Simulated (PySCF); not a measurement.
F₂Sn, triplet, geometry from GFN2-xTB (such geometries of metal compounds can be far from the true shape) (the spin is typed, not shown lowest) (all electrons, no relativity), with bond 2-1 at 2.4 times its length.

Input for PySCF:
```python
from pyscf import gto, scf, mcscf
import numpy

mol = gto.Mole()
mol.atom = '''
    Sn    0.030382   -0.018375    0.269998
    F     2.130558    4.368779   -2.158078
    F    -1.074247   -1.707523   -0.758288
'''
mol.basis = 'sto-3g'
mol.charge = 0
mol.spin = 2
mol.verbose = 4
mol.build()

mf = scf.ROHF(mol)
mf.kernel()
mc = mcscf.CASSCF(mf, 5, 6)
mc.kernel()
occ = numpy.linalg.eigvalsh(mc.fcisolver.make_rdm1(mc.ci, mc.ncas, mc.nelecas))[::-1]
ss = mc.fcisolver.spin_square(mc.ci, mc.ncas, mc.nelecas)[0]
print('natural occupations', occ.round(4), ' <S^2>', round(ss, 4))
```

**Question.** Give the SCF-reference Mulliken (on the basis functions themselves) charges in atom order at the level CASSCF(6,5)/STO-3G (PySCF).

**Answer.** Sn1 0.33, F2 0.00, F3 -0.33

**Question.** What is the computed nuclear repulsion energy (CASSCF(6,5)/STO-3G)?

**Answer.** 155.0462 Eh

**Question.** What SCF-reference dipole moment does CASSCF(6,5)/STO-3G give?

**Answer.** 1.70 D

**Question.** Give the total energy at the level CASSCF(6,5)/STO-3G.

**Answer.** -6159.219249 Ha

These values belong to the state on which the SCF converged, which isn't shown to be the lowest.
